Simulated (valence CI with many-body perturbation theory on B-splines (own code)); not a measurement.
## Bk75+: what the settings do

Calculated by valence CI with perturbative core correlation (CI+MBPT): four valence electrons over a frozen Dirac-Fock core [Ar], radial functions for each j: 6 s, 6 p, 5 d, 5 f, 1 g, with the one-electron correlation potential Σ1, the two-electron term Σ2, the three-electron term Σ3, Breit, model QED; selected CI, second order for the rest, scaled by the run's own slope (own B-spline code, finite nucleus).

No measured spectrum was set against this ion. As an estimate, large intervals hold to a few tenths of a per cent, small ones and those within an open d or f shell to about a per cent. The list stops below the first excitations out of the core. Only levels of the ground parity were solved; by the run's estimate the other parity begins above the list, which can be wrong where configurations are misplaced.

The reference run has the lowest level (3d3/2^4) J=0 and an ionisation energy of 9880.76 eV. Its largest variational space holds 6834 state functions.

Levels are named by their leading jj configuration (3d3/2^4 stands for four electrons in 3d with j = 3/2), which in mixed levels can hold well under half, so a name can repeat and another be missing.

Changed runs:
A. averaging of valence orbitals over low configurations on → off
B. size limit of the variational space 10000 → 1500; cutoff of virtual states (hartree) 18818 → 20820; second order for the rest on → off
C. shift of the energy in Σ1 (hartree) 0 → -104.017
D. scale of Σ1 1 → 0 (bad on purpose)

Excitation energies of the reference run in cm⁻¹, and shifts in cm⁻¹:

```
                 Level  Reference       A        B       C      D
   (3d3/2^3 3d5/2) J=1    1994810     +76     +114  -46355  -4933
   (3d3/2^3 3d5/2) J=4    2112650     +46     +363  -46362  -4945
   (3d3/2^3 3d5/2) J=2    2176500     +17    +1049  -46602  -4993
   (3d3/2^3 3d5/2) J=3    2208690     +13     +410  -46530  -4994
Ionisation energy (eV)    9880.76  +0.024  +0.0047   -2.28  -2.84
```

Timing: 5 timed runs behind this took 12 to 13 s of wall time each (median 13 s), on one thread of Arm Neoverse V2. The hosts were shared with other jobs.
